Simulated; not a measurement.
Reactions of `BrC[SiH2]Br`.

Program: an electronic-structure code. Geometries: PBE0-D4/def2-TZVP. ΔE: electronic, gas phase. CBS: MP2 limit from def2 TZ/QZ plus the TZ coupled-cluster correction, frozen cores. This one scheme is used for every species, atoms too. Open shells (•) are unrestricted, without spin–orbit coupling. Spin–orbit coupling would lower the free atoms: a little for C, Si; clearly for Br. For Br outer-core shells are correlated without core-valence functions, so the limit isn't a true one: a few kJ/mol of doubt a bond, and 10 to 20 or more in all where bonds break to atoms. Scalar relativity is left out up to krypton. Each species was taken in one conformer, which may not be the lowest. Close contacts that the SMILES don't draw, and that count in the energies: Br···B 2.32 Å in `BCBr`.

**Question.** Order these by ΔE at CCSD(T)/CBS, lowest first. (Best estimate.)
A. `BrC[SiH2]Br` → 2 Br• + C• + 4 H• + Si•
B. `BrC[SiH2]Br` → `[CH2]` (triplet) + `Br[SiH2]Br`
C. `BrC[SiH2]Br` + `C=N` → `N=C[SiH2]CBr` + HBr
D. `BrC[SiH2]Br` + `BCBr` → `B[SiH2]CBr` + `BrCBr`
E. `BrC[SiH2]Br` + H–F → `FC[SiH2]Br` + HBr
F. `BrC[SiH2]Br` → `BrCBr` + `[SiH2]`
G. `BrC[SiH2]Br` + `[OH][AlH2]` → `[AlH2][O][SiH2]Br` + `CBr`
H. `BrC[SiH2]Br` → `[SiH3]C(Br)Br`

**Answer.** G (-28.8 kcal/mol), E (+15.1 kcal/mol), C (+26.5 kcal/mol), H (+39.8 kcal/mol), D (+51.7 kcal/mol), B (+79.0 kcal/mol), F (+96.0 kcal/mol), A (+600.8 kcal/mol).

Largest T1 diagnostic: 0.014, for `[SiH2]`.

Wall-clock times of runs on species here (2 to 11 atoms): PBE0-D4/def2-TZVP relaxation (16 runs), 0.76 to 55 s each; PBE0-D4/def2-TZVP vibrational analysis (11 runs), 0.9 to 93 s each. They ran on 2 to 4 threads of various AMD EPYC, Arm Neoverse and Intel Xeon processors (where recorded). Some hosts were shared with other jobs. The program was a development build.
